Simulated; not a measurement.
Program: an electronic-structure code.

Input:

```yaml
crystal:
  lattice:
    - [7.53, 0.0, 0.0]
    - [-3.765, 6.521171, 0.0]
    - [0.0, 0.0, 13.0]
  atoms:
    - { symbol: B, position: [0.00296844, 0.00034894, 0.07110859] }
    - { symbol: "N", position: [0.2252316, 0.11144974, 0.07151345] }
    - { symbol: B, position: [0.00345408, 0.33346015, 0.07184289] }
    - { symbol: "N", position: [0.22535775, 0.44475408, 0.07033227] }
    - { symbol: B, position: [0.00284261, 0.66761899, 0.07196231] }
    - { symbol: "N", position: [0.22525633, 0.77816102, 0.07227344] }
    - { symbol: B, position: [0.33637563, 0.00062716, 0.0721614] }
    - { symbol: "N", position: [0.55853522, 0.1115139, 0.07230891] }
    - { symbol: B, position: [0.33633825, 0.33369163, 0.07123042] }
    - { symbol: "N", position: [0.55858986, 0.44482605, 0.07152816] }
    - { symbol: B, position: [0.33651614, 0.66678978, 0.07161676] }
    - { symbol: "N", position: [0.5585613, 0.77818615, 0.07146481] }
    - { symbol: B, position: [0.66974097, 0.00036257, 0.07190469] }
    - { symbol: "N", position: [0.89192594, 0.11153323, 0.07148358] }
    - { symbol: B, position: [0.66909756, 0.33350934, 0.07233988] }
    - { symbol: "N", position: [0.891882, 0.44479434, 0.07258924] }
    - { symbol: B, position: [0.66972617, 0.66712319, 0.07116026] }
    - { symbol: "N", position: [0.89179457, 0.77831978, 0.07011521] }
    - { symbol: S, position: [0.02731209, 0.58048156, 0.29875642], spin: 1.55 }
magnetization:
  spin_polarized: true
basis:
  ecutwfc: 500.0
kpoints:
  mp_grid: { grid: [2, 2, 1] }
hamiltonian:
  xc: r2scan
scf:
  occupations: { method: gaussian, width: 0.05 }
  lower_state_search: "off"
neb:
  images: 5
  f_tol: 0.05
  initial_path: idpp
  max_iterations: 14
  optimiser: lbfgs
  final_atoms:
    - { symbol: B, position: [0.00305951, 0.00045654, 0.07116026] }
    - { symbol: "N", position: [0.22512791, 0.11165313, 0.07011521] }
    - { symbol: B, position: [0.00307431, 0.33369592, 0.07190469] }
    - { symbol: "N", position: [0.22525928, 0.44486658, 0.07148358] }
    - { symbol: B, position: [0.0024309, 0.66684269, 0.07233988] }
    - { symbol: "N", position: [0.22521534, 0.77812769, 0.07258924] }
    - { symbol: B, position: [0.33617595, 0.00095234, 0.07196231] }
    - { symbol: "N", position: [0.55858967, 0.11149437, 0.07227344] }
    - { symbol: B, position: [0.33630178, 0.33368229, 0.07110859] }
    - { symbol: "N", position: [0.55856494, 0.44478309, 0.07151345] }
    - { symbol: B, position: [0.33678742, 0.6667935, 0.07184289] }
    - { symbol: "N", position: [0.55869109, 0.77808743, 0.07033227] }
    - { symbol: B, position: [0.66984948, 0.00012313, 0.07161676] }
    - { symbol: "N", position: [0.89189464, 0.1115195, 0.07146481] }
    - { symbol: B, position: [0.66970897, 0.33396051, 0.0721614] }
    - { symbol: "N", position: [0.89186856, 0.44484725, 0.07230891] }
    - { symbol: B, position: [0.66967159, 0.66702498, 0.07123042] }
    - { symbol: "N", position: [0.8919232, 0.7781594, 0.07152816] }
    - { symbol: S, position: [0.36064543, 0.91381491, 0.29875642] }
  order_check: false
```

Run as:

```bash
$ dft run input.yaml --threads 4 --pin off --max-ram 10240MiB --backend cpu --events-out ev --progress --plain --runs-dir out
```

Task: What happens?

Result: The run ended unconverged.

```
[...]
Error: did not converge after 100 iterations: dr2 = 9.10e-3 (threshold 1.00e-7), under the density mixer `broyden`, which `scf.mixing.algorithm: auto` chose by the deck's other keys (type `scf.mixing.algorithm: broyden` to keep it); raise `scf.max_iter`, which need not help a stalled SCF, or adjust the mixing (`scf.mixing`) or, under a smearing, its width (`scf.occupations.width`, in either direction: another width is another result); dr2 rose on two iterations running: first take a smaller …
```

Of two timed runs behind this (inputs of 19 atoms; 1 unconverged or failed), the shorter lasted 6.1 min of wall time and the longer 16 min, on 4 threads of Intel Xeon Platinum 8488C (Sapphire Rapids). The hosts were shared, and the program was a development build.
